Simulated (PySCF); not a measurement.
Heteroatom series: thiophene-heterole dimer. All species are isolated molecules in the gas phase. One relaxed conformer stands for each flexible species; it need not be the lowest. Strings in code marks are SMILES.

Level of theory: PySCF with PBE-D3(BJ)/def2-TZVP // PBE0-D3(BJ)/def2-SVP. All candidates: neutral, multiplicity 1. Excitations are Tamm–Dancoff values on a coarser integration grid. The basis has no diffuse functions, so Rydberg states are missing or too high.

```yaml
brightest of the four lowest singlets (TDA): 4.17 eV
hole reorganisation energy (four-point): 0.284 eV
S1 excitation (TDA): 4.17 eV
```

**Question.** Identify which member has these values.
A. `c1coc(-c2cccs2)c1` (O–C–C–S torsion 180°)
B. `C1=[CH][GeH2][C](c2cccs2)=C1` (Ge–C–C–S torsion 180°)
C. `c1csc(-c2ccc[se]2)c1` (S–C–C–Se torsion 180°)
D. `O=S1(=O)C=CC=C1c1cccs1` (S–C–C–S torsion 180°)

**Answer.** A, `c1coc(-c2cccs2)c1` (O–C–C–S torsion 180°). The others give `O=S1(=O)C=CC=C1c1cccs1` (S–C–C–S torsion 180°): 3.28 eV, 0.316 eV, 3.28 eV; `C1=[CH][GeH2][C](c2cccs2)=C1` (Ge–C–C–S torsion 180°): 3.47 eV, 0.343 eV, 3.47 eV; `c1csc(-c2ccc[se]2)c1` (S–C–C–Se torsion 180°): 3.88 eV, 0.309 eV, 3.88 eV
